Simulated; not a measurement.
The gradient vanishes at this geometry of [BFH]+ (point group C∞v).

```xyz
3

B     -0.0112    -0.0004    -0.0003
F      1.1984     0.0428     0.0305
H     -1.1873    -0.0424    -0.0302
```
Charge +1, spin multiplicity 1.

Question: Is this stationary point a minimum or a saddle point for CAM-B3LYP/def2-TZVP, unrestricted as run? Give the evidence from the Hessian.

Answer: Minimum. Modes (cm⁻¹): 743, 743, 1659, 2853. No other multiplicity that converged ends lower. At this point <S²> = 0.00.
